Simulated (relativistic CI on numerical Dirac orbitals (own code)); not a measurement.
# Forbidden transitions in Pa8+

Method of calculation: Dirac-Coulomb-Breit CI, KLI orbitals optimised for each configuration, QED by a radiative potential, unscaled Slater integrals (own radial code, finite nucleus).

Configuration list (outside the closed core [Xe] 4f14): 5d10 6s2 6p3, 5d10 6s2 6p2 5f, 5d10 6s 6p4, 5d10 6s2 6p2 6d, 5d10 6p5, 5d10 6s2 6p 5f 6d, 5d10 6s 6p3 6d, 5d10 6s2 6p2 6f, 5d10 6s2 6p2 7s, 5d10 6s 6p3 5f, 5d10 6s2 6p 5f 7s, 5d10 6s 6p2 5f2, 5d10 6s2 6p2 6g, 5d10 6p4 5f, 5d10 6s2 6p2 7p, 5d10 6s 6p3 6f, 5d9 6s2 6p3 5f, 5d10 6s2 6p 5f 5g, 5d10 6p4 6d, 5d10 6s 6p3 6g, 5d10 6s2 6p2 7d, 5d10 6s2 6p2 5g, 5d10 6s 6p2 6d2, 5d10 6s 6p3 7s, 5d10 6s2 6p 6d 6f, 5d10 6s2 6p 5f2, 5d10 6s2 5f3, 5d10 6s2 5f2 6d, 5d10 6s 6p 5f2 6d, 5d10 6s2 5f2 6f, 5d10 6s2 5f2 7s, 5d10 6s2 6p 6d2, 5d10 6s2 5f 6d2, 5d10 6s2 6d3, 5d10 6s 6p 6d3, 5d10 6s2 6d2 6f, 5d10 6s2 6d2 7s, 5d10 6p3 5f2, 5d10 6p2 5f3, 5d10 6p2 5f2 6d, 5d10 6p2 5f2 6f, 5d10 6p2 5f2 7s, 5d10 6s2 6p 6f2, 5d10 6s2 5f 6f2, 5d10 6s2 6d 6f2, 5d10 6s 6p 6d 6f2, 5d10 6s2 6f3, 5d10 6s2 6f2 7s, 5d10 6s2 6p 7s2, 5d10 6s2 5f 7s2, 5d10 6s2 6d 7s2, 5d10 6s 6p 6d 7s2, 5d10 6s2 6f 7s2. Double excitations out of closed p, d and f shells are left out; levels of such configurations are missing from the list, as are those of other unlisted configurations, and high levels can miss mixing partners. These lack a partner that the ground configuration has and come out too high: 5d9 6s2 6p3 5f, 5d10 6s 6p3 5f, 5d10 6s2 6p2 6g, 5d10 6s2 6p2 7p, 5d10 6s 6p3 6f.

```
λ vac (nm)                        Lower                         Upper  Type   A (s⁻¹)        gf  Branching (%)
    48.706     5d10 6s2 6p3 2P°_3/2 [1]  5d10 6s2 6p2 5f 2D°_3/2 [23]    E2  5.67e+03  8.06e-07           58.4
    50.747     5d10 6s2 6p3 2P°_3/2 [1]  5d10 6s2 6p2 5f 4D°_3/2 [20]    E2  1.79e+04  2.77e-06           67.7
    50.811     5d10 6s2 6p3 2P°_3/2 [1]  5d10 6s2 6p2 5f 2F°_7/2 [19]    E2  1.42e+04  4.41e-06           68.3
    50.871     5d10 6s2 6p3 2P°_3/2 [1]  5d10 6s2 6p2 5f 4D°_1/2 [18]    E2  3.20e+04  2.48e-06           93.9
    52.279     5d10 6s2 6p3 2P°_3/2 [1]  5d10 6s2 6p2 5f 2F°_7/2 [16]    E2  2.74e+03  8.98e-07           49.7
    52.609     5d10 6s2 6p3 4S°_3/2 [2]  5d10 6s2 6p2 5f 2F°_5/2 [29]    E2  9.36e+03  2.33e-06           26.3
    52.868     5d10 6s2 6p3 2P°_3/2 [1]  5d10 6s2 6p2 5f 2F°_5/2 [15]    E2  2.05e+04  5.15e-06           92.5
    54.669     5d10 6s2 6p3 2D°_5/2 [3]  5d10 6s2 6p2 5f 2F°_5/2 [29]    E2  3.38e+03  9.09e-07            9.5
    55.350     5d10 6s2 6p3 2P°_3/2 [1]  5d10 6s2 6p2 5f 4D°_7/2 [10]    E2  5.76e+03  2.12e-06           50.2
    56.796     5d10 6s2 6p3 2P°_3/2 [1]      5d10 6s2 6p3 2P°_3/2 [9]    E2  6.84e+03  1.32e-06           32.4
    57.500     5d10 6s2 6p3 2P°_3/2 [1]   5d10 6s2 6p2 5f 4G°_5/2 [8]    E2  6.40e+03  1.90e-06           51.4
    59.391  5d10 6s2 6p2 5f 4G°_5/2 [4]  5d10 6s2 6p2 5f 2F°_5/2 [29]    E2  2.88e+03  9.14e-07            8.1
    60.756     5d10 6s2 6p3 2P°_1/2 [5]  5d10 6s2 6p2 5f 2F°_5/2 [29]    E2  1.68e+03  5.58e-07            4.7
    83.629     5d10 6s2 6p3 4S°_3/2 [2]  5d10 6s2 6p2 5f 4D°_3/2 [20]    M1  3.96e+03  1.66e-06           14.9
    83.801     5d10 6s2 6p3 4S°_3/2 [2]  5d10 6s2 6p2 5f 2F°_7/2 [19]    E2  1.85e+03  1.56e-06            8.9
    88.579     5d10 6s2 6p3 2D°_5/2 [3]  5d10 6s2 6p2 5f 2G°_9/2 [21]    E2  9.05e+02  1.06e-06           38.3
    89.153     5d10 6s2 6p3 2D°_5/2 [3]  5d10 6s2 6p2 5f 2F°_7/2 [19]    E2  7.24e+02  6.91e-07            3.5
    89.153     5d10 6s2 6p3 2D°_5/2 [3]  5d10 6s2 6p2 5f 2F°_7/2 [19]    M1  8.74e+02  8.34e-07            4.2
    92.556     5d10 6s2 6p3 4S°_3/2 [2]  5d10 6s2 6p2 5f 2D°_5/2 [14]    E2  1.28e+03  9.86e-07           24.0
    94.229     5d10 6s2 6p3 2P°_3/2 [1]   5d10 6s2 6p2 5f 2F°_7/2 [6]    E2  1.13e+03  1.20e-06           97.5
    95.686     5d10 6s2 6p3 2D°_5/2 [3]  5d10 6s2 6p2 5f 2F°_5/2 [15]    E2  9.77e+02  8.05e-07            4.4
    95.810     5d10 6s2 6p3 4S°_3/2 [2]  5d10 6s2 6p2 5f 4F°_3/2 [12]    M1  4.60e+03  2.53e-06           41.0
    96.908     5d10 6s2 6p3 4S°_3/2 [2]  5d10 6s2 6p2 5f 4D°_7/2 [10]    E2  6.69e+02  7.54e-07            5.8
    97.117     5d10 6s2 6p3 2P°_3/2 [1]      5d10 6s2 6p3 2P°_1/2 [5]    M1  7.90e+03  2.23e-06           87.4
    97.709     5d10 6s2 6p3 2P°_1/2 [5]  5d10 6s2 6p2 5f 2D°_3/2 [23]    E2  1.79e+03  1.03e-06           18.5
    100.82     5d10 6s2 6p3 2P°_3/2 [1]   5d10 6s2 6p2 5f 4G°_5/2 [4]    E2  1.08e+03  9.88e-07           69.1
    101.33  5d10 6s2 6p2 5f 2F°_7/2 [6]  5d10 6s2 6p2 5f 2F°_5/2 [22]    M1  3.35e+03  3.10e-06           59.0
    101.43     5d10 6s2 6p3 4S°_3/2 [2]      5d10 6s2 6p3 2P°_3/2 [9]    M1  7.23e+03  4.46e-06           34.2
    101.68  5d10 6s2 6p2 5f 4G°_5/2 [4]  5d10 6s2 6p2 5f 2G°_9/2 [21]    E2  7.51e+02  1.16e-06           31.8
    102.43  5d10 6s2 6p2 5f 4G°_5/2 [4]  5d10 6s2 6p2 5f 2F°_7/2 [19]    M1  2.20e+03  2.77e-06           10.6
    104.78  5d10 6s2 6p2 5f 2G°_7/2 [7]  5d10 6s2 6p2 5f 2F°_5/2 [29]    E2  1.16e+03  1.15e-06            3.3
    104.78  5d10 6s2 6p2 5f 2G°_7/2 [7]  5d10 6s2 6p2 5f 2F°_5/2 [29]    M1  1.74e+03  1.72e-06            4.9
    106.78  5d10 6s2 6p2 5f 4G°_5/2 [8]  5d10 6s2 6p2 5f 2F°_5/2 [29]    M1  5.91e+03  6.06e-06           16.6
    109.38     5d10 6s2 6p3 2D°_5/2 [3]      5d10 6s2 6p3 2P°_3/2 [9]    M1  4.07e+03  2.92e-06           19.3
    112.02     5d10 6s2 6p3 2D°_5/2 [3]   5d10 6s2 6p2 5f 4G°_5/2 [8]    M1  1.32e+03  1.49e-06           10.6
    117.43  5d10 6s2 6p2 5f 2F°_7/2 [6]  5d10 6s2 6p2 5f 2F°_7/2 [16]    M1  1.02e+03  1.69e-06           18.5
    118.14     5d10 6s2 6p3 2P°_3/2 [1]      5d10 6s2 6p3 2D°_5/2 [3]    M1  1.24e+03  1.55e-06           78.5
    120.97  5d10 6s2 6p2 5f 4G°_5/2 [4]  5d10 6s2 6p2 5f 4F°_3/2 [12]    M1  4.32e+03  3.79e-06           38.5
    125.95  5d10 6s2 6p2 5f 2F°_7/2 [6]  5d10 6s2 6p2 5f 2D°_5/2 [14]    M1  3.54e+03  5.06e-06           66.4
    127.83  5d10 6s2 6p2 5f 2F°_7/2 [6]  5d10 6s2 6p2 5f 4F°_9/2 [13]    M1  2.89e+03  7.07e-06           91.2
    129.07     5d10 6s2 6p3 2P°_3/2 [1]      5d10 6s2 6p3 4S°_3/2 [2]    M1  9.25e+03  9.24e-06           98.2
    133.82  5d10 6s2 6p2 5f 4G°_5/2 [4]   5d10 6s2 6p2 5f 4G°_5/2 [8]    M1  4.56e+03  7.35e-06           36.6
    133.91  5d10 6s2 6p2 5f 2F°_7/2 [6]  5d10 6s2 6p2 5f 4G°_9/2 [11]    M1  3.08e+03  8.27e-06           89.3
    134.15  5d10 6s2 6p2 5f 2F°_7/2 [6]  5d10 6s2 6p2 5f 4D°_7/2 [10]    M1  4.25e+03  9.18e-06           37.1
    137.11  5d10 6s2 6p2 5f 4G°_5/2 [4]   5d10 6s2 6p2 5f 2G°_7/2 [7]    M1  2.17e+03  4.88e-06           69.0
```

Terms are leading LS components. Brackets give the number of a level in order of energy, since labels repeat. The list gives strong lines, with weight on those to low levels, among the lowest 400 of 10250 levels, so that lines to higher ones, which can be the strongest, are missing. Levels whose partners in the same complex of configurations lie outside the list can be far off, and so can their lines. Rates are taken at the computed energies, electric ones in the length gauge.

At this charge configurations can still be misplaced by up to about 7 % of their energy. Levels and lines within the n = 5 or 6 shells can be off by up to 10 % or somewhat more, and those that change n by about 2 %, since core polarisation is missing. Levels that differ in their count of f electrons can be misplaced by several ten thousand cm⁻¹, since the correlation energy of f electrons is missing or only estimated; rates across such gaps can be off by orders of magnitude.

LS names give the leading component of a level, which can be under half, so a name can repeat, a term be missing and a line seem to break the LS rules.

Time and hardware: the run behind this took 15 s of wall time on one thread of Intel Xeon Platinum 8559C (Emerald Rapids). The host was shared, so the time is rough.
